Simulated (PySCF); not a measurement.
Two species compared at the same levels of theory.

First species: C7H8.
Cartesian coordinates in Å at the GFN2-xTB level; atoms count from 1:
```
atom  x, y, z in Å
C1    -3.307   -0.443   -0.438
C2    -1.922   -0.041   -0.326
C3    -0.775    0.301   -0.235
C4     0.598    0.695   -0.123
C5     1.643   -0.081   -0.880
C6     2.801    0.339   -0.031
C7     1.559   -0.216    0.592
H8    -3.433   -1.454   -0.050
H9    -3.619   -0.424   -1.482
H10   -3.941    0.235    0.132
H11    0.735    1.771   -0.017
H12    1.561   -0.754   -1.705
H13    3.020    1.396    0.078
H14    3.683   -0.288   -0.038
H15    1.391   -1.027    1.267
```

Second species: C₅H₇F₃O.
SMILES with atom numbers: `[CH2:1]=[CH:2][O:3][CH2:4][CH2:5][C:6]([F:7])([F:8])[F:9]` (hydrogens: H10, H11 on C1; H12 on C2; H13, H14 on C4; H15, H16 on C5)

Levels: PBE0/def2-SVPD for dipole moment, HOMO energy, LUMO energy, HOMO–LUMO gap, static isotropic polarisability and electronic spatial extent ⟨r²⟩ about the centre of nuclear charge; TDDFT PBE0/def2-SVPD for lowest singlet excitation; TDA PBE0/def2-SVPD for lowest triplet excitation (Tamm–Dancoff); GFN2-xTB for rotational constant A and rotational constant C. Geometries: GFN2-xTB. Each species is one conformer at its optimised geometry, gas phase, non-relativistic unless stated; the electronic structure was computed with PySCF and density fitting.

Dipoles, sizes and rotational constants follow the conformer. The torsions of the flexible species, by atom-mapped SMILES:
- `[CH2:1]=[CH:2][O:3][CH2:4][CH2:5][C:6]([F:7])([F:8])[F:9]`: C1–C2–O3–C4 -2°, C2–O3–C4–C5 -177°, O3–C4–C5–C6 75°, C4–C5–C6–F7 60°

```csv
property,column X,column Y
dipole moment,0.81 D,2.64 D
HOMO energy,-6.97 eV,-7.08 eV
LUMO energy,0.83 eV,0.56 eV
HOMO–LUMO gap,7.80 eV,7.64 eV
lowest singlet excitation,6.44 eV,6.55 eV
lowest triplet excitation (Tamm–Dancoff),5.24 eV,4.52 eV
static isotropic polarisability,79.2 au,68.4 au
electronic spatial extent ⟨r²⟩ about the centre of nuclear charge,1044 bohr²,1448 bohr²
rotational constant A,13.865 GHz,3.817 GHz
rotational constant C,1.163 GHz,0.791 GHz
```

Problem. Which column belongs to which species?

Solution. Column X is the first species and column Y the second. The first has 15 atoms and 50 electrons, the second 16 and 72.

Problem. How does each property change from the first species to the second?

Solution. dipole moment +1.83 D; HOMO energy -0.11 eV; LUMO energy -0.27 eV; HOMO–LUMO gap -0.16 eV; lowest singlet excitation +0.11 eV; lowest triplet excitation (Tamm–Dancoff) -0.72 eV; static isotropic polarisability -10.8 au; electronic spatial extent ⟨r²⟩ about the centre of nuclear charge +404 bohr²; rotational constant A -10.048 GHz; rotational constant C -0.372 GHz.

On the first: S1 lies 1.36 eV below the HOMO–LUMO gap. No computed singlet falls in the visible range (750 to 380 nm, 1.65 to 3.26 eV); S1 lies 3.18 eV above its blue end.

On the second: The dipole equals about 8.8 × 10⁻³⁰ C·m (1 D = 3.33564 × 10⁻³⁰ C·m). The principal polarisabilities are 57.0, 63.9 and 84.3 au; their mean is the isotropic value.

Timing: of two timed runs behind this (TDDFT PBE0/def2-SVPD; inputs of 15 to 16 atoms), the shorter needed 41 s of wall time and the longer 54 s, on one thread of Arm Neoverse N1 or Arm Neoverse V2. The hosts were shared with other jobs.
